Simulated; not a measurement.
Kinetic energies: the exact non-interacting value of the Kohn-Sham orbitals and orbital-free approximations, as 100 (|E| - |E exact|)/|E exact|, negative where the magnitude is too small. Species: Ru3+ [Kr] 4d5; Ra [Rn] 7s2. Method: non-relativistic Kohn-Sham, PBE, spin-polarised, spherical densities, point nucleus; computed with a radial shooting solver on a logarithmic mesh with Libxc functionals. Every spin shell is full or empty, so the densities are truly spherical. Functionals are evaluated on that one density, not self-consistently.

| functional | Ru3+ | Ra |
|---|---|---|
| exact (hartree) | 4439.37 | 23093.3 |
| Thomas-Fermi | -5.49 | -4.46 |
| von Weizsacker | -56.60 | -65.72 |
| TF + vW | +37.91 | +29.82 |
| TF + vW/9 | -0.67 | -0.65 |
| TF + vW/5 | +3.19 | +2.40 |
| APBEK | +0.15 | +0.06 |
| revAPBEK | +0.34 | +0.19 |
| Thakkar | -0.51 | -0.79 |
| LKT | +20.21 | +15.36 |
| DePristo-Kress | -0.06 | -0.19 |

Of two timed runs behind this, the shorter took 0.31 s of wall time and the longer 0.5 s, on one thread (processor not recorded).
